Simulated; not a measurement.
Reactions of CH7BOSi, SMILES `BC[SiH2]O`.

Calculated with an electronic-structure code (gas phase, PBE0-D4/def2-TZVP geometries, no zero-point term in ΔE). CCSD(T)/CBS adds triple-zeta CCSD(T) − MP2 to the extrapolated MP2 energy (def2 sets, frozen cores). This one scheme is used for every species. DFT in def2-TZVPP. B3LYP here is the variant with VWN-RPA as its local correlation; programs differ in this. One conformer a species, not always the lowest.

```tsv
reaction	MP2/CBS(def2) (kJ/mol)	PBE0-D4 (kJ/mol)	B3LYP-D4 (kJ/mol)	CCSD(T)/CBS(def2) (kJ/mol)
`BC[SiH2]O` → `BC` + `O[SiH]`	220	210	192	202
`BC[SiH2]O` + `O[SiH2]S` → `O[SiH2]O[SiH2]S` + `BC`	-114	-106	-119	-114
`BC[SiH2]O` + `[SiH3]S` → `BC[SiH2]S[SiH3]` + H₂O	13	11	25	19
`BC[SiH2]O` + `FCS` → `BCSCF` + `O[SiH3]`	62	64	61	63
`BC[SiH2]O` + `CN[SiH2]Cl` → `CN([SiH2]O)[SiH2]Cl` + `BC`	-52	-45	-52	-50
`BC[SiH2]O` → `BO[SiH2]C`	-122	-119	-129	-123
`BC[SiH2]O` + `OC(O)O` → `BOC(O)O` + `C[SiH2]O`	-119	-116	-125	-120
`BC[SiH2]O` + H–F → `BC[SiH2]F` + H₂O	-44	-43	-46	-45
`BC[SiH2]O` + `O[Si](F)(Cl)Cl` → `O[SiH2]O[Si](F)(Cl)Cl` + `BC`	-114	-106	-120	-114
`BC[SiH2]O` + `N[SiH2]F` → `BN[SiH2]F` + `C[SiH2]O`	-113	-111	-116	-114
```

Largest T1 diagnostic: 0.016, for `O[SiH]`.

Wall times of runs on species here: PBE0-D4/def2-TZVP vibrational analysis (18 runs), 0.8 s to 5.7 min each. They ran on 2 to 4 threads of various AMD EPYC and Arm Neoverse processors (where recorded). Some shared hosts; development build.
